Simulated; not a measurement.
Consider the ligand exchange at the Si–C bond: `C[SiH](S)CS` + silanol → `C[SiH](S)O[SiH3]` + CH₃SH.

Program: an electronic-structure code. Geometries: PBE0-D4/def2-TZVP. ΔE: electronic, gas phase. CBS: MP2 limit from def2 TZ/QZ plus the TZ coupled-cluster correction, frozen cores. This one scheme is used for every species. DFT in def2-TZVPP. B3LYP here is the variant with VWN-RPA as its local correlation; programs differ in this. Each species was taken in one conformer, which may not be the lowest.

CCSD(T)/CBS gives -1.25 eV.

Problem. Another level gave -1.13 eV. Which?
A. r2SCAN-D4/def2-TZVPP
B. PBE0/def2-TZVPP
C. B3LYP/def2-TZVPP
D. PBE-D4/def2-TZVPP

Solution. D. PBE-D4 -1.13, r2SCAN-D4 -1.26, B3LYP -1.32, PBE0 -1.20 eV.

Largest T1 diagnostic among the species: 0.011.

From PBE to PBE0 (25 % exact exchange), in def2-TZVPP and without D4, ΔE moves by −0.06 eV. In def2-TZVPP, CCSD(T) changes the Hartree–Fock value by +0.25 eV (the triples alone add +0.04 eV) and MP2 changes it by +0.27 eV.

CCSD(T)/CBS has its own doubt, a few kJ/mol and more with outer-core shells, so smaller differences from it don't rank the levels.

Wall times of runs on species here (6 to 13 atoms): PBE-D4/def2-TZVPP single point (4 runs), 0.4 to 4.2 s each; CCSD(T)/def2-TZVPP single point (4 runs), 1.4 s to 6.6 min each. They ran on 2 to 4 threads of Arm Neoverse V1 or Intel Xeon 6975P-C (where recorded). Some hosts were shared, so the times are rough. The program was a development build.
